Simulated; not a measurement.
Isolated molecules relaxed with PBE0-D4/def2-TZVP; ΔE leaves out vibrations. CCSD(T)/CBS adds triple-zeta CCSD(T) − MP2 to the extrapolated MP2 energy (def2 sets, frozen cores). This one scheme is used for every species. Functionals use def2-TZVPP. Each species was taken in one conformer, which may not be the lowest.

Reaction (redistribution): `[SiH3]N[SiH3]` + `NB1B[SiH2]1` → `[SiH3]B1B[SiH2]1` + `NN[SiH3]`

```csv
level,ΔE (kJ/mol)
LDA (SPW92),303.8
r2SCAN0-D4,324.4
LC-ωPBE,312.3
CCSD/def2-TZVPP,325.4
```

Question: What does CCSD(T)/CBS give? (An estimate is asked.)

Answer: Computed: +318.5 kJ/mol. The listed levels differ from it by -14.7, 5.9, -6.2, 6.9 kJ/mol.

Question: What do rigid-rotor, harmonic-oscillator terms from PBE0-D4/def2-TZVP frequencies (298.15 K, 1 bar) make of the CCSD(T)/CBS value? (Estimate.)

Answer: The calculation gave: ΔZPE = +1.0 kJ/mol, ΔH = +320.1 kJ/mol, ΔS = -7 J/(mol·K), ΔG = +322.0 kJ/mol. Modes under 50 cm⁻¹ make the entropy rough.

Largest T1 diagnostic among the species: 0.015.

In def2-TZVPP, CCSD(T) changes the Hartree–Fock value by −34.1 kJ/mol (the triples alone add −5.7 kJ/mol) and MP2 by −27.7 kJ/mol. From BLYP to BHLYP (50 % exact exchange), in def2-TZVPP and without D4, ΔE moves by +18.6 kJ/mol. Leaving LDA and LC-ωPBE aside and taking each functional with its dispersion term where it has one, the values, not all of them listed here, spread over 39.9 kJ/mol, from PBE-D4 to BHLYP-D4. LDA lies +4.3 kJ/mol from PBE without D4.

Wall-clock times of runs on species here (9 to 10 atoms): PBE-D4/def2-TZVPP single point (4 runs), 1.4 to 6.5 s each; PBE0-D4/def2-TZVP vibrational analysis (4 runs), 46 s to 4.7 min each. They ran on 2 threads of Arm Neoverse N1 or Arm Neoverse V2 (where recorded). Some hosts were shared with other jobs. The program was a development build.
